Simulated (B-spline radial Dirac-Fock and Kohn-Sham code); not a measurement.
Hs⁸⁴⁺: scattering cross sections and density moments

System: hassium as Hs⁸⁴⁺, [Ar] 3d6 (predicted ground configuration).

Level of theory: relativistic Hartree-Fock (Dirac-Fock) wave functions, averaged over the configuration; a radial atomic solver.

```
Sum of ⟨r⟩                          : 1.916 bohr
Sum of ⟨r²⟩                         : 0.2204 bohr²
Sum of ⟨1/r⟩                        : 810.63 per bohr
Langevin diamagnetic susceptibility : -0.175 × 10⁻⁶ cm³/mol
Lamb shielding (α²/3)Σ⟨1/r⟩         : 14390 ppm
```

Coherent scattering is the Thomson cross section weighted by f₀², without anomalous dispersion; incoherent scattering is Klein-Nishina weighted by S. The Lamb formula is the non-relativistic shielding expression. Electron correlation is left out. A dash stands where the photon energy is too low for the impulse approximation behind that column.

```
hν (keV)  coherent (b)  incoherent (b)  incoherent per electron (b)
       1         383.0               –                            –
       2         382.5               –                            –
       5         379.0               –                            –
 17.4793         337.0               –                            –
      50         176.3               –                            –
     100         74.57           6.003                        0.250
     200         26.74           6.964                        0.290
    1000         1.623           4.796                        0.200
```

Incoherent scattering overtakes coherent scattering between 200 and 1000 keV.

Values without a named source are computed, but for edge energies of neutral atoms, which are taken from tables.
